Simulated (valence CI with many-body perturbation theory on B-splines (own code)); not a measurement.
**Which ion has this spectrum?**

A relativistic CI+MBPT calculation for an atom or ion with 83 electrons gives these levels (cm⁻¹):

| J | Parity | E | g |
| --- | --- | --- | --- |
| 7/2 | even | 0.0 | 0.58 |
| 5/2 | odd | 8811 | 0.72 |
| 9/2 | even | 13325 | 0.93 |
| 3/2 | even | 24778 | 0.58 |
| 5/2 | even | 29456 | 1.16 |
| 9/2 | odd | 32413 | 0.81 |
| 11/2 | even | 53802 | 1.04 |
| 7/2 | odd | 55226 | 0.96 |
| 9/2 | even | 56141 | 0.93 |
| 3/2 | odd | 57171 | 0.78 |
| 5/2 | odd | 60349 | 0.91 |
| 1/2 | even | 62365 | -0.40 |
| 3/2 | odd | 63946 | 0.87 |
| 7/2 | even | 65195 | 0.94 |

The energies are calculated, and their last digits are not significant.

Q: Which is it?
A. Hs25+
B. Nh30+
C. Rg28+
D. Fl31+

A: C. Rg28+, ground level (5f5/2^4 6s) J=7/2.

Cost: the run behind this took 27 min (wall time) on one thread of Arm Neoverse V1. The host was shared with other jobs, which can slow a run.
